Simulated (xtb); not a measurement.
C2H6N, charge -1, singlet, at a GFN2-xTB geometry.

xtb was given this input:
```
$ xtb mol.xyz --gfn 1 --chrg -1 --json

# file mol.xyz
9

C     -0.00450711    -0.16012117     1.14423294
N      0.05359214     0.63577940    -0.00002007
C     -0.02236646    -0.15868797    -1.14422288
H      0.82977693    -0.94369191     1.23989698
H      0.05529176     0.46516035     2.04681331
H     -0.95658511    -0.79311257     1.25393224
H      0.81031525    -0.94213013    -1.25387748
H      0.02334443     0.46772410    -2.04684276
H     -0.97604679    -0.79155078    -1.23984221
```

**Question.** Give the total energy at the level GFN1-xTB (xtb).

**Answer.** -10.7790 Eh

**Question.** Give the Mulliken partial charges in atom order at the level GFN1-xTB.

**Answer.** C1 0.14, N2 -0.76, C3 0.14, H4 -0.09, H5 -0.07, H6 -0.09, H7 -0.09, H8 -0.07, H9 -0.09

**Question.** Give the HOMO-LUMO gap at the level GFN1-xTB.

**Answer.** 4.09 eV
